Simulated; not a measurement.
Geometry optimisation, RKS B3LYP-D4/def2-SVP.

The input (input.yaml):

```yaml
crystal:
  periodic: [false, false, false]
  atoms:
    - { symbol: In, position_ang: [0.026107, 0.563496, -0.369784] }
    - { symbol: Cl, position_ang: [-0.008824, 0.461773, 3.264301] }
    - { symbol: O, position_ang: [1.715415, -0.302947, -1.018096] }
    - { symbol: H, position_ang: [1.569698, -1.12451, -1.508616] }
    - { symbol: O, position_ang: [-1.763666, -0.203711, -0.853207] }
    - { symbol: H, position_ang: [-1.719285, -1.069442, -1.28158] }
    - { symbol: H, position_ang: [0.10937, 2.031113, 0.591331] }
    - { symbol: H, position_ang: [0.031685, 1.447329, 2.360351] }
basis:
  gaussian: { orbitals: def2-SVP }
hamiltonian:
  xc: b3lyp
  dispersion: d4
relax:
  f_tol: 0.03
  max_steps: 50
```

Run as:

```bash
$ dft run input.yaml --threads 2 --pin off --max-ram 3072MiB --backend cpu --events-out ev --progress --plain --runs-dir out
```

Q: Where does it end, and by what steps?

A: The run ended unconverged. The force dipped under the threshold on the way, but the program's further checks kept it going. After 49 steps the energy has fallen by 1.958 eV; H8 moved furthest, 2.81 Å. Parted: Cl2–H8 (1.34 → 3.23 Å). Joined: In1–Cl2 (3.64 → 2.39 Å), O5–H8 (4.03 → 0.97 Å).

```
step  energy less start (eV)  largest force component (eV/Å)  accepted
   0                  0.0000                           0.813       yes
   2                 -0.0949                           0.869       yes
   4                 -0.1611                           0.082       yes
   6                 -0.1854                           0.047       yes
   8                 -0.1866                           0.015       yes
  10                 -0.1873                           0.085       yes
  12                 -0.1885                           0.043       yes
  14                 -0.1835                           0.604        no
  16                 -0.1941                           0.066       yes
  18                 -0.1885                           0.660        no
  20                 -0.2048                           0.105       yes
  22                 -0.2223                           0.109       yes
  24                 -0.2297                           1.009       yes
  26                 -0.3029                           0.901       yes
  28                 -0.4647                           0.655       yes
  30                 -0.6813                           0.487       yes
  32                 -1.1291                           1.519       yes
  34                 -1.6802                           1.575       yes
  36                 -1.7792                           1.916        no
  38                 -1.8671                           0.189       yes
  40                 -1.8763                           0.121       yes
  42                 -1.8867                           0.335       yes
  44                 -1.9102                           0.550       yes
  46                 -1.9422                           0.515       yes
  48                 -1.9551                           0.353       yes
  49                 -1.9580                           0.087       yes
```

```xyz
8
Properties=species:S:1:pos:R:3
In 0.534 1.148 0.130
Cl 1.081 0.628 2.400
O 0.740 -0.564 -0.988
H 1.433 -1.166 -0.683
O -1.519 0.028 0.141
H -0.989 -0.651 -0.357
H 0.351 2.731 -0.481
H -1.670 -0.350 1.024
```

Time of the run: 2.1 min on 2 threads of Arm Neoverse V1, on a shared host, peak memory 0.2 GiB.
